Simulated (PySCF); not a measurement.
These 3 structures share the formula CH7GeNOSi. Method: PBE0-D3(BJ)/def2-SVP geometry optimisation, gas phase in PySCF. Energies are electronic, without zero-point or thermal terms, for one conformer each. No frequencies were run at this level. Point groups hold within 0.08 Å.

**Question.** Order them by energy at this level, lowest first, and give relative energies in kcal/mol.
A. `[O:1]=[CH:2][GeH2:3][NH:4][SiH3:5]` with O1–C2–Ge3–N4 -2°, C2–Ge3–N4–Si5 -174°
B. `[O:1]=[CH:2][N:3]([SiH3:4])[GeH3:5]` with O1–C2–N3–Si4 180°
C. `[O:1]=[CH:2][NH:3][SiH2:4][GeH3:5]` with O1–C2–N3–Si4 1°, C2–N3–Si4–Ge5 1°

**Answer.** C (0.0), B (4.0), A (25.4).

As drawn, the lowest has a C(=O)–N unit, which the highest lacks.

```json
{"SMILES": "O=CN[SiH2][GeH3]", "E (Eh)": "-2537.77021", "E rel (kcal/mol)": "0.0", "dipole (D)": "3.21", "point group": "–", "A, B, C (MHz)": "3853, 1599, 1162"}
{"SMILES": "O=C[N]([SiH3])[GeH3]", "E (Eh)": "-2537.76391", "E rel (kcal/mol)": "4.0", "dipole (D)": "2.54", "point group": "Cs", "A, B, C (MHz)": "3057, 1910, 1211"}
{"SMILES": "O=[CH][GeH2][NH][SiH3]", "E (Eh)": "-2537.72970", "E rel (kcal/mol)": "25.4", "dipole (D)": "1.84", "point group": "near Cs", "A, B, C (MHz)": "4591, 1376, 1087"}
```

**Question.** How do the relative energies change in single points at PBE0/pcSseg-1 (no added dispersion term) on the same geometries?

**Answer.** 
| SMILES | PBE0-D3(BJ)/def2-SVP (kcal/mol) | PBE0/pcSseg-1 (kcal/mol) | shift |
| --- | --- | --- | --- |
| O=CN[SiH2][GeH3] | 0.0 | 0.0 | 0.0 |
| O=C[N]([SiH3])[GeH3] | 4.0 | 3.4 | -0.6 |
| O=[CH][GeH2][NH][SiH3] | 25.4 | 24.0 | -1.4 |

Each column counts from its own lowest isomer. The order is unchanged; the largest shift is 1.4 kcal/mol.

**Question.** As an exercise, what shares would exp(−E/RT) give at 2000 K from these electronic energies alone (no entropy, no degeneracies)?

**Answer.** RT = 3.974 kcal/mol: O=CN[SiH2][GeH3] 72.9 %, O=C[N]([SiH3])[GeH3] 27.0 %, O=[CH][GeH2][NH][SiH3] 0.1 %.

Wall time of the runs with 12 atoms in the input: PBE0/pcSseg-1 NMR shielding (3 runs), 15 to 40 s each; PBE0-D3(BJ)/def2-SVP geometry optimisation (3 runs), 61 s to 2.8 min each. They ran on one thread of Arm Neoverse N1 or Arm Neoverse V2. Each time covers all that its run computed. The hosts were shared with other jobs.
